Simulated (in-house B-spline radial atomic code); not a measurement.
## Response and correlation of the protactinium ion Pa⁴⁵⁺

Closed shell [Kr] 4d10. Computed with a B-spline radial code for spherical atoms: Dirac-Hartree-Fock, relativistic RPA (time-dependent Dirac-Hartree-Fock) for the response and second-order many-body perturbation theory for correlation, no-pair Dirac-Coulomb Hamiltonian, finite nucleus.

Command:
```bash
python run_mb.py task.json out
```
Settings (nuclear radius in fm, box in bohr, cutoff in hartree):
```
basis_form          2
Z                   91
core_configuration  [Kr] 4d10
rms_radius          5.69952
mass_number         231
speed_of_light      137.036
box_radius          2.104
lmax                7
intervals           55
virtual_cutoff      207025.0
```

Cost of the run: 6.8 s on 1 thread of Intel(R) Xeon(R) 6975P-C, with other jobs on the host.

```tsv
multipole (bohr³, bohr⁵, bohr⁷)	uncoupled	coupled RPA
dipole	0.028563	0.024572
quadrupole	0.0021747	?
octupole	0.00042626	0.00045233
```

What is the coupled quadrupole polarisability?

0.0022207 atomic units, +2 % against the uncoupled value.

Which subshells carry the dipole polarisability?

4d5/2 58.8 %, 4d3/2 34.7 %, 4p3/2 3.9 %.

What does the dipole shielding factor come to?

The dipole shielding factor is 0.506, against the exact N/Z = 46/91 = 0.505 of the non-relativistic theorem.

Dipole polarisability at imaginary frequency:

```json
{"u (Eh)": "0", "α(iu) (bohr³)": "0.02457"}
{"u (Eh)": "15.6", "α(iu) (bohr³)": "0.01333"}
{"u (Eh)": "46.8", "α(iu) (bohr³)": "0.004649"}
{"u (Eh)": "93.6", "α(iu) (bohr³)": "0.002006"}
{"u (Eh)": "156", "α(iu) (bohr³)": "0.000982"}
{"u (Eh)": "312", "α(iu) (bohr³)": "0.0003249"}
{"u (Eh)": "624", "α(iu) (bohr³)": "9.487e-05"}
{"u (Eh)": "1560", "α(iu) (bohr³)": "1.683e-05"}
```

What dispersion coefficients follow for two such ions (the dispersion part alone)?

C6 = (3/π)∫α(iu)²du = 0.008463 hartree·bohr⁶ and C8 = 0.005334 hartree·bohr⁸.

Lowest J = 1 odd-parity excitations:

```json
{"energy (eV)": "278.59", "oscillator strength": "0.000118", "leading channel": "4d5/2 → f5/2", "weight": "0.926"}
{"energy (eV)": "313.22", "oscillator strength": "0.286", "leading channel": "4d5/2 → f7/2", "weight": "0.612"}
{"energy (eV)": "377.64", "oscillator strength": "3.2", "leading channel": "4d3/2 → f5/2", "weight": "0.729"}
{"energy (eV)": "857.88", "oscillator strength": "0.449", "leading channel": "4d3/2 → p1/2", "weight": "0.998"}
{"energy (eV)": "907.58", "oscillator strength": "0.578", "leading channel": "4d5/2 → p3/2", "weight": "0.99"}
{"energy (eV)": "959.17", "oscillator strength": "0.047", "leading channel": "4d3/2 → p3/2", "weight": "0.993"}
{"energy (eV)": "1044.6", "oscillator strength": "0.573", "leading channel": "4p3/2 → s1/2", "weight": "0.992"}
{"energy (eV)": "1168.1", "oscillator strength": "0.00185", "leading channel": "4d5/2 → f5/2", "weight": "0.918"}
```

Second-order correlation energy by the highest angular momentum of the excited pair (hartree): s -0.03613, p -0.2629, d -0.6234, f -1.386, g -0.4275, h -0.1896, i -0.08634, k -0.04416.

What is the second-order correlation energy at the partial-wave limit?

The listed waves sum to -3.0558 hartree; extrapolating the increments as (l + 1/2)⁻⁴ gives -3.1461 hartree, -1.86 eV per electron.
